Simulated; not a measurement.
Species: Lv8+. Configuration: [Hg] 5f14 6p5 6d9 (not the ground configuration). Calculated with a radial shooting solver on a logarithmic mesh with Libxc functionals: scalar-relativistic Kohn-Sham, PBE, spin-polarised, spherical densities, finite nucleus; open shells are filled with parallel spins first (spin-orbit coupling, left out, can overturn this in heavy ions); Fermi nuclear charge, rms radius 6.12 fm (estimated from 0.836 A^(1/3) + 0.57 fm).

Unscreened Slater integrals over Kohn-Sham orbitals (cm^-1). They are taken over the spin-up orbitals.

| integral | value |
|---|---|
| F0(6d,6d) | 153800 |
| F2(6d,6d) | 84334 |
| F4(6d,6d) | 58035 |
| F0(6d,6p) | 168660 |
| F2(6d,6p) | 87913 |
| G1(6d,6p) | 101870 |
| G3(6d,6p) | 65274 |
| F0(6d,5f) | 187180 |
| F2(6d,5f) | 62116 |
| F4(6d,5f) | 32232 |
| G1(6d,5f) | 19373 |
| G3(6d,5f) | 18770 |
| G5(6d,5f) | 15636 |
| F0(6p,6p) | 191580 |
| F2(6p,6p) | 105640 |
| F0(6p,5f) | 223780 |
| F2(6p,5f) | 90978 |
| G2(6p,5f) | 39776 |
| G4(6p,5f) | 32871 |
| F0(5f,5f) | 310100 |
| F2(5f,5f) | 159300 |
| F4(5f,5f) | 107040 |
| F6(5f,5f) | 79942 |

Derived for the open shells (J is the average intra-shell exchange parameter used in DFT+U). 6p: J = F2/5 = 21130 cm^-1. 6d: Racah B = F2/49 - 5 F4/441 = 1063 cm^-1, C = 35 F4/441 = 4606 cm^-1, C/B = 4.33, F4/F2 = 0.688, J = (F2 + F4)/14 = 10170 cm^-1.

The run behind this needed 0.29 s of wall time on one thread (processor not recorded).
